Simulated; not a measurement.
Rb II, configuration [Kr] (the NIST ground configuration).

Calculated with a radial shooting solver on a logarithmic mesh with Libxc functionals: Dirac Kohn-Sham, PBE, spin-unpolarised, spherical densities, finite nucleus; Fermi nuclear charge, rms radius 4.2036 fm.

Energy parts (eV):
| part | energy |
|---|---|
| total | -81124.560 |
| kinetic | 83433.883 |
| electron-nucleus | -195670.701 |
| Hartree | 33852.356 |
| exchange-correlation | -2740.098 |

Orbitals (lengths in bohr, moments of r in powers of bohr):
| orbital | occ. | eigenvalue (eV) | <r^4> |
|---|---|---|---|
| 1s1/2 | 2 | -15033.50 | 0.00001234 |
| 2s1/2 | 2 | -2012.905 | 0.002398 |
| 2p1/2 | 2 | -1826.202 | 0.001632 |
| 2p3/2 | 4 | -1765.418 | 0.001781 |
| 3s1/2 | 2 | -303.6339 | 0.1413 |
| 3p1/2 | 2 | -236.7458 | 0.1570 |
| 3p3/2 | 4 | -227.6153 | 0.1699 |
| 3d3/2 | 4 | -110.6133 | 0.2346 |
| 3d5/2 | 6 | -109.0633 | 0.2412 |
| 4s1/2 | 2 | -37.6172 | 9.131 |
| 4p1/2 | 2 | -22.2475 | 18.43 |
| 4p3/2 | 4 | -21.3605 | 20.13 |

The highest occupied level is 4p3/2 at -21.361 eV. For comparison, the ionisation energy in NIST's Atomic Spectra Database is 27.290 eV (measured). In exact Kohn-Sham theory the highest level is minus the ionisation energy, but local and semilocal functionals leave it too shallow, through self-interaction and a potential that decays too fast; potentials with the right tail come closer. The electron density at the nucleus is 5.494e+04 e/bohr^3.

Timing: the run behind this took 0.14 s (wall time) on one thread of Arm Neoverse N1. The host was shared with other jobs, which can slow a run.
